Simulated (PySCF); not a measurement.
Ga(Cl)3(NH3) anion (Cl3GaH3N), SMILES N.[Cl][Ga]([Cl])[Cl] (of its parts, which are bonded in the computed structure), charge -1, multiplicity 2. Atoms are numbered in the order given.

```xyz
8

Ga     0.0000     0.0000     0.3847
Cl     2.1106    -1.2185     0.1361
Cl    -2.1106    -1.2185     0.1361
Cl     0.0000     2.4371     0.1361
N      0.0000     0.0000    -1.7961
H      0.0000     0.9807    -2.0981
H     -0.8493    -0.4904    -2.0981
H      0.8493    -0.4904    -2.0981
```
Charge -1, spin multiplicity 2.

Coordinates come from a PBE-D3(BJ)/def2-SVPD optimisation. The multiplicity is an assumed one; no other spin state was optimised. The isomer is the one that the SMILES or the coordinates give; other isomers of the formula were not compared.

Level of theory: PBE/def2-SVPD (PySCF).

Isolated molecule, no solvent.

| Quantity | Result |
|---|---|
| total energy | -3360.64167 hartree |
| point group | C3v |
| α spin, highest occupied and lowest empty level | -0.07 and 2.64 eV |
| β spin, highest occupied and lowest empty level | -2.69 and 0.65 eV |
| dipole moment about the centre of nuclear charge | 3.70 D |
| mean static polarisability | 126.4 bohr³ (18.73 Å³) |
| polarisability, principal values | 105.7, 136.7, 136.7 bohr³ |
| ⟨S²⟩ | 0.752 (pure state 0.75) |
